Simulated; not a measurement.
Correlation energies from several functionals, in hartree. Species: Cu+ [Ar] 3d10; As [Ar] 3d10 4s2 4p3; Cs4+ [Kr] 4d10 5s2 5p3. All-electron calculation, non-relativistic Kohn-Sham, PBE, spin-polarised, spherical densities, point nucleus. Program: a radial shooting solver on a logarithmic mesh with Libxc functionals. Every spin shell is full or empty, so the densities are truly spherical. Functionals are evaluated on that one density, not self-consistently.

\begin{tabular}{lrrr}
functional & Cu+ & As & Cs4+ \\ \hline
PW92 & -2.5138 & -2.9270 & -5.0575 \\
VWN5 & -2.5258 & -2.9411 & -5.0799 \\
PZ & -2.5092 & -2.9214 & -5.0545 \\
Wigner & -1.4921 & -1.6709 & -2.6850 \\
PBE & -1.3261 & -1.5581 & -2.8091 \\
PBEsol & -1.5187 & -1.7847 & -3.1782 \\
LYP & -1.3502 & -1.5567 & -2.6444 \\
P86 & -1.5020 & -1.7725 & -3.1892 \\
PW91 & -1.4399 & -1.6918 & -3.0426 \\
AM05 & -2.3143 & -2.7020 & -4.7222 \\
revTPSS & -1.3502 & -1.5859 & -2.8399 \\
r2SCAN & -1.3474 & -1.5802 & -2.8241 \\
B95 & -1.5851 & -1.8590 & -3.4713 \\
Tao-Mo & -1.2637 & -1.4861 & -2.7182 \\
\end{tabular}

Cost: 3 timed runs behind this needed 0.13 to 0.15 s of wall time each, on one thread (processor not recorded).
